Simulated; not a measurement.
A nudged elastic band was laid between two geometries of CH9NOSi2 (14 atoms, charge 0, multiplicity 1).

These are results of an electronic-structure code, RKS PBE-D4/def2-SVP, not measurements.

- movable images: 7
- climbing image: yes
- spring: 5.0 eV/Å²
- optimiser: quadratic models (default)
- start path: IDPP
- force threshold: 0.05 eV/Å
- iteration limit: 60
- end points: relaxed

Initial state:

```xyz
14
Properties=species:S:1:pos:R:3
N -1.261 2.323 0.942
C -0.285 1.317 0.703
O -0.295 0.846 -0.661
Si 0.724 -0.371 -1.233
Si 0.452 -2.383 -0.022
H -1.103 3.133 0.330
H -2.203 1.969 0.733
H -0.474 0.459 1.391
H 0.724 1.727 0.942
H 2.178 0.046 -1.162
H 0.350 -0.577 -2.672
H 1.302 -3.470 -0.630
H 0.863 -2.219 1.419
H -0.987 -2.828 -0.051
```

Final state:

```xyz
14
Properties=species:S:1:pos:R:3
N -1.769 2.112 0.599
C -1.236 0.874 0.142
O 0.082 1.013 -0.427
Si 0.951 -0.277 -1.082
Si 1.326 -1.985 0.509
H -1.154 2.527 1.310
H -1.828 2.785 -0.176
H -1.924 0.444 -0.623
H -1.194 0.160 0.999
H 2.259 0.300 -1.541
H 0.233 -0.872 -2.275
H 2.211 -3.054 -0.078
H 1.999 -1.426 1.736
H 0.032 -2.630 0.937
```

Which bonds break or form, and what moves?

No bond is made or broken. The dihedral C2–O3–Si4–Si5 goes from 58 to -59°.

What energy profile does the band end with?

It converged. The highest image is number 4 of 0 to 8, 1.2 kcal/mol above the ends, which have the same energy within 2 meV. A vibrational analysis at the climbing image gives one clearly imaginary mode, 87i cm⁻¹: a first-order saddle point.

| image | path coordinate (Å) | energy (kcal/mol) | dihedral C2–O3–Si4–Si5 (°) |
| --- | --- | --- | --- |
| 0 | 0.00 | 0.0 | 58 |
| 1 | 0.61 | 0.1 | 47 |
| 2 | 1.23 | 0.4 | 35 |
| 3 | 1.84 | 0.9 | 19 |
| 4 | 2.45 | 1.2 | -1 |
| 5 | 3.06 | 0.9 | -20 |
| 6 | 3.67 | 0.5 | -35 |
| 7 | 4.28 | 0.1 | -48 |
| 8 | 4.89 | 0.0 | -59 |

What is the geometry of the highest image?


```xyz
14
Properties=species:S:1:pos:R:3
N -1.547 2.206 0.780
C -0.802 1.011 0.591
O -0.170 0.952 -0.708
Si 0.765 -0.323 -1.294
Si 1.001 -2.093 0.252
H -0.941 3.031 0.687
H -2.283 2.292 0.068
H -1.484 0.137 0.711
H -0.022 0.943 1.384
H 2.138 0.184 -1.654
H 0.142 -0.869 -2.554
H 1.860 -3.165 -0.367
H 1.661 -1.634 1.526
H -0.331 -2.702 0.608
```

What are the harmonic wavenumbers there?

87i, 30, 87, 109, 219, 322, 374, 401, 418, 501, 589, 703, 709, 770, 839, 876, 898, 902, 903, 932, 1007, 1170, 1203, 1333, 1363, 1439, 1599, 2135, 2136, 2148, 2162, 2163, 2927, 2978, 3426, 3508 cm⁻¹.

Time of the run: 59 s on 2 threads of Intel(R) Xeon(R) 6975P-C (Granite Rapids), on a shared host, peak memory 0.18 GiB.
